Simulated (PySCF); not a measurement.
In(Cl)3(SH2) (Cl3H2InS), SMILES S.[Cl][In]([Cl])[Cl] (of its parts, which are bonded in the computed structure), neutral, multiplicity 1.

Geometry: B3LYP-D3(BJ)/def2-SVP. The structure was generated by enumeration; whether it is a known compound was not checked. The def2 effective core potentials stand for the cores of In; spin–orbit coupling is left out.

Two levels are set side by side: TDDFT-PBE/def2-SVPD (PySCF) and TDDFT-CAM-B3LYP/def2-SVPD (PySCF). Vertical, same geometry. The lowest singlet is HOMO→LUMO 100 % with PBE and HOMO→LUMO 96 % with the other functional; states are paired by order. Differences are taken from unrounded values.

```
quantity                               TDDFT-CAM-B3LYP
-------------------------------------  ---------------
lowest singlet excitation (eV)                    5.30
lowest triplet excitation (TDA) (eV)              4.94
first bright state (f over 0.05) (eV)             5.57
its oscillator strength                           0.06
```

Problem. What does TDDFT-PBE give, and how far is it from TDDFT-CAM-B3LYP? (Estimate from the structure and the level; the computed values follow.)

Solution. 
```tsv
quantity	TDDFT-PBE	TDDFT-PBE minus TDDFT-CAM-B3LYP
lowest singlet excitation (eV)	4.19	-1.11
lowest triplet excitation (TDA) (eV)	3.94	-1.01
first bright state (f over 0.05) (eV)	4.48	-1.09
its oscillator strength	0.06	0.00
```

A lower first singlet is the usual sign of a functional without exact exchange. Differences between two approximate levels are no errors against the true value.

Rough cost on one machine, each run with all the roots and properties that it gave: TDDFT-CAM-B3LYP against TDDFT-PBE about 8 times.
